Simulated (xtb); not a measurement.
xtb input (GFN2-xTB):

```bash
xtb mol.xyz --gfn 2 --sp --chrg 1 --uhf 1
```
mol.xyz:
```
18

C     -2.03547556     0.94955622     0.71038592
C     -0.90105500    -0.06931218     0.59700011
C     -1.40801579    -1.36764907    -0.03507420
C      0.27823015     0.53577642    -0.17267887
C      1.51620223    -0.33898805    -0.21774298
O      2.56000232     0.41141247    -0.83792778
H     -2.41792305     1.21308519    -0.27958611
H     -1.69666404     1.86910913     1.19169335
H     -2.86817573     0.55016869     1.29295441
H     -0.55537761    -0.30021669     1.61213747
H     -2.27217484    -1.75345977     0.50955945
H     -1.71679935    -1.19598663    -1.07023674
H     -0.64668718    -2.14879443    -0.03953189
H     -0.03040691     0.76416450    -1.19804411
H      0.56082980     1.48654128     0.28768705
H      1.80252784    -0.62818616     0.80260964
H      1.32152264    -1.25712694    -0.78288409
H      3.33999389    -0.14689819    -0.91427607
```

Output:

```
-----------------------------------------------------------
     |                   =====================                   |
     |                           x T B                           |
     |                   =====================                   |
     |                         S. Grimme                         |
     |          Mulliken Center for Theoretical Chemistry        |
     |                    University of Bonn                     |
      -----------------------------------------------------------

   xtb is free software: you can redistribute it and/or modify it under
   the terms of the GNU Lesser General Public License as published by
   the Free Software Foundation, either version 3 of the License, or
   (at your option) any later version.

   xtb is distributed in the hope that it will be useful,
   but WITHOUT ANY WARRANTY; without even the implied warranty of
   MERCHANTABILITY or FITNESS FOR A PARTICULAR PURPOSE.  See the
   GNU Lesser General Public License for more details.

   Cite this work as:
   * C. Bannwarth, E. Caldeweyher, S. Ehlert, A. Hansen, P. Pracht,
     J. Seibert, S. Spicher, S. Grimme, WIREs Comput. Mol. Sci., 2020, 11,
     e01493. DOI: 10.1002/wcms.1493

   for GFN2-xTB:
   * C. Bannwarth, S. Ehlert and S. Grimme., J. Chem. Theory Comput., 2019,
     15, 1652-1671. DOI: 10.1021/acs.jctc.8b01176
   for GFN1-xTB:
   * S. Grimme, C. Bannwarth, P. Shushkov, J. Chem. Theory Comput., 2017,
     13, 1989-2009. DOI: 10.1021/acs.jctc.7b00118
   for GFN0-xTB:
   * P. Pracht, E. Caldeweyher, S. Ehlert, S. Grimme, ChemRxiv, 2019, preprint.
     DOI: 10.26434/chemrxiv.8326202.v1
   for GFN-FF:
   * S. Spicher and S. Grimme, Angew. Chem. Int. Ed., 2020, 59, 15665-15673.
     DOI: 10.1002/anie.202004239

   for ALPB and GBSA implicit solvation:
   * S. Ehlert, M. Stahn, S. Spicher, S. Grimme, J. Chem. Theory Comput.,
     2021, 17, 4250-4261. DOI: 10.1021/acs.jctc.1c00471

   for ddCOSMO and CPCM-X implicit solvation:
   * M. Stahn, S. Ehlert, S. Grimme, J. Phys. Chem. A,
     2023, XX, XXXX-XXXX. DOI: 10.1021/acs.jpca.3c04382

   for DFT-D4:
   * E. Caldeweyher, C. Bannwarth and S. Grimme, J. Chem. Phys., 2017,
     147, 034112. DOI: 10.1063/1.4993215
   * E. Caldeweyher, S. Ehlert, A. Hansen, H. Neugebauer, S. Spicher,
     C. Bannwarth and S. Grimme, J. Chem. Phys., 2019, 150, 154122.
     DOI: 10.1063/1.5090222
   * E. Caldeweyher, J.-M. Mewes, S. Ehlert and S. Grimme, Phys. Chem. Chem. Phys.
     2020, 22, 8499-8512. DOI: 10.1039/D0CP00502A

   for sTDA-xTB:
   * S. Grimme and C. Bannwarth, J. Chem. Phys., 2016, 145, 054103.
     DOI: 10.1063/1.4959605

   in the mass-spec context:
   * V. Asgeirsson, C. Bauer and S. Grimme, Chem. Sci., 2017, 8, 4879.
[...]
      -------------------------------------------------------------
         1        2.0000           -0.8865074             -24.1231
       ...           ...                  ...                  ...
         7        2.0000           -0.7390438             -20.1104
         8        2.0000           -0.7242861             -19.7088
         9        2.0000           -0.7130327             -19.4026
        10        2.0000           -0.6908078             -18.7978
        11        2.0000           -0.6770746             -18.4241
        12        2.0000           -0.6645313             -18.0828
        13        2.0000           -0.6485211             -17.6472
        14        2.0000           -0.6378493             -17.3568
        15        2.0000           -0.6272280             -17.0677
        16        2.0000           -0.6166586             -16.7801
        17        1.9999           -0.6149360             -16.7333
        18        1.7880           -0.6069627             -16.5163
        19        1.2120           -0.6044682             -16.4484 (HOMO)
        20                         -0.1756217              -4.7789 (LUMO)
        21                         -0.1040504              -2.8314
        22                         -0.0977838              -2.6608
        23                         -0.0736925              -2.0053
        24                         -0.0603438              -1.6420
        25                         -0.0539496              -1.4680
        26                         -0.0304427              -0.8284
        27                         -0.0143683              -0.3910
        28                          0.0048115               0.1309
        29                          0.0236768               0.6443
        30                          0.0463904               1.2623
       ...                                ...                  ...
        36                          0.1098323               2.9887
      -------------------------------------------------------------
                  HL-Gap            0.4288466 Eh           11.6695 eV
             Fermi-level           -0.4978801 Eh          -13.5480 eV

     #   Z          covCN         q      C6AA      α(0)
     1   6 C        3.754    -0.130    23.062     6.848
     2   6 C        3.849    -0.007    20.671     6.467
     3   6 C        3.752    -0.126    22.988     6.837
     4   6 C        3.804    -0.084    22.108     6.694
     5   6 C        3.673     0.064    19.741     6.368
     6   8 O        1.654    -0.321    19.384     5.943
     7   1 H        0.924     0.120     1.613     1.986
     8   1 H        0.924     0.095     1.836     2.119
     9   1 H        0.924     0.099     1.797     2.096
    10   1 H        0.924     0.135     1.497     1.914
    11   1 H        0.924     0.098     1.805     2.101
    12   1 H        0.924     0.105     1.741     2.063
    13   1 H        0.924     0.078     2.005     2.214
    14   1 H        0.924     0.143     1.443     1.878
    15   1 H        0.924     0.133     1.512     1.923
    16   1 H        0.923     0.127     1.558     1.952
    17   1 H        0.924     0.131     1.530     1.935
    18   1 H        0.805     0.344     0.602     1.219

 Mol. C6AA /au·bohr⁶  :       1811.694831
 Mol. C8AA /au·bohr⁸  :      38687.322748
 Mol. α(0) /au        :         62.556760

Wiberg/Mayer (AO) data.
largest (>0.10) Wiberg bond orders for each atom

 ---------------------------------------------------------------------------
     #   Z sym  total        # sym  WBO       # sym  WBO       # sym  WBO
 ---------------------------------------------------------------------------
     1   6 C    3.923 --     2 C    1.023     9 H    0.960     8 H    0.954
                             7 H    0.903
     2   6 C    3.921 --     1 C    1.023     4 C    0.995     3 C    0.982
                            10 H    0.850
     3   6 C    3.924 --     2 C    0.982    11 H    0.966    13 H    0.957
                            12 H    0.930
     4   6 C    3.944 --     5 C    1.032     2 C    0.995    15 H    0.912
                            14 H    0.890
     5   6 C    3.897 --     6 O    1.049     4 C    1.032    16 H    0.886
                            17 H    0.875
     6   8 O    2.084 --     5 C    1.049    18 H    0.869
     7   1 H    0.941 --     1 C    0.903
     8   1 H    0.984 --     1 C    0.954
     9   1 H    0.980 --     1 C    0.960
    10   1 H    0.913 --     2 C    0.850
    11   1 H    0.985 --     3 C    0.966
    12   1 H    0.956 --     3 C    0.930
    13   1 H    0.982 --     3 C    0.957
    14   1 H    0.954 --     4 C    0.890
Note: The following floating-point exceptions are signalling: IEEE_UNDERFLOW_FLAG IEEE_DENORMAL
normal termination of xtb
    15   1 H    0.964 --     4 C    0.912
    16   1 H    0.947 --     5 C    0.886
    17   1 H    0.941 --     5 C    0.875
    18   1 H    0.881 --     6 O    0.869
 ---------------------------------------------------------------------------

Topologies differ in total number of bonds
Writing topology from bond orders to xtbtopo.mol

molecular dipole:
                 x           y           z       tot (Debye)
 q only:        0.114      -0.500       0.168
   full:        0.308      -0.721       0.222       2.071
molecular quadrupole (traceless):
                xx          xy          yy          xz          yz          zz
 q only:       10.921      -4.662      -4.398      -3.389       1.579      -6.522
  q+dip:       10.886      -6.351      -5.461      -2.399       2.201      -5.425
   full:       11.424      -6.323      -5.413      -2.836       2.215      -6.011

           -------------------------------------------------
          | TOTAL ENERGY              -20.377078637950 Eh   |
          | GRADIENT NORM               0.051836560818 Eh/α |
          | HOMO-LUMO GAP              11.669509176672 eV   |
           -------------------------------------------------

------------------------------------------------------------------------
------------------------------------------------------------------------
 total:
 SCF:
```
